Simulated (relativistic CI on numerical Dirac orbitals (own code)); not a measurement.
# Line list: Forbidden lines, Bh106+

Method of calculation: Dirac equation for one electron, model QED (radiative potential, 1s self-energy scaled to tabulated hydrogen-like ionisation energies) (own radial code, finite nucleus).

Configuration list: 1s, 2s, 2p, 3s, 3p, 3d, 4s, 4p, 4d, 4f, 5s, 5p, 5d, 5f, 5g, 6s, 6p, 6d. Levels of other configurations are missing.

| λ vac (Å) | Lower | Upper | Type | A (s⁻¹) | log gf |
| --- | --- | --- | --- | --- | --- |
| 0.0667 | 1s ²S1/2 [1] | 6d ²D5/2 [30] | E2 | 9.34e+13 | -3.43 |
| 0.0667 | 1s ²S1/2 [1] | 6d ²D3/2 [28] | E2 | 1.29e+14 | -3.46 |
| 0.0668 | 1s ²S1/2 [1] | 6s ²S1/2 [27] | M1 | 6.02e+13 | -4.09 |
| 0.0674 | 1s ²S1/2 [1] | 5d ²D5/2 [22] | E2 | 1.53e+14 | -3.20 |
| 0.0675 | 1s ²S1/2 [1] | 5d ²D3/2 [19] | E2 | 2.14e+14 | -3.23 |
| 0.0677 | 1s ²S1/2 [1] | 5s ²S1/2 [18] | M1 | 1.04e+14 | -3.85 |
| 0.0687 | 1s ²S1/2 [1] | 4d ²D5/2 [15] | E2 | 2.67e+14 | -2.95 |
| 0.0688 | 1s ²S1/2 [1] | 4d ²D3/2 [12] | E2 | 3.79e+14 | -2.97 |
| 0.0693 | 1s ²S1/2 [1] | 4s ²S1/2 [11] | M1 | 2.01e+14 | -3.54 |
| 0.0718 | 1s ²S1/2 [1] | 3d ²D5/2 [9] | E2 | 4.63e+14 | -2.67 |
| 0.0721 | 1s ²S1/2 [1] | 3d ²D3/2 [7] | E2 | 6.79e+14 | -2.67 |
| 0.0733 | 1s ²S1/2 [1] | 3s ²S1/2 [6] | M1 | 4.51e+14 | -3.14 |
| 0.0884 | 1s ²S1/2 [1] | 2s ²S1/2 [3] | M1 | 1.12e+15 | -2.58 |
| 0.2819 | 2p ²P°1/2 [2] | 5f ²F°5/2 [21] | E2 | 4.53e+13 | -2.49 |
| 0.3069 | 2p ²P°1/2 [2] | 4f ²F°5/2 [14] | E2 | 6.28e+13 | -2.27 |
| 0.3623 | 2p ²P°3/2 [4] | 5f ²F°7/2 [24] | E2 | 5.42e+13 | -2.07 |
| 0.3814 | 2s ²S1/2 [3] | 3d ²D5/2 [9] | E2 | 1.79e+14 | -1.63 |
| 0.4039 | 2p ²P°3/2 [4] | 4f ²F°7/2 [16] | E2 | 8.00e+13 | -1.81 |
| 1.0368 | 3d ²D3/2 [7] | 5g ²G7/2 [23] | E2 | 1.54e+13 | -1.70 |
| 1.0933 | 3d ²D5/2 [9] | 5g ²G9/2 [25] | E2 | 1.64e+13 | -1.53 |

Terms are leading LS components. Brackets give the number of a level in order of energy, since labels repeat. The list gives strong lines, with weight on those to low levels. Levels whose partners in the same complex of configurations lie outside the list can be far off, and so can their lines. Rates are taken at the computed energies, electric ones in the length gauge.

Timing: the run behind this needed 4.5 s on one thread (processor not recorded).
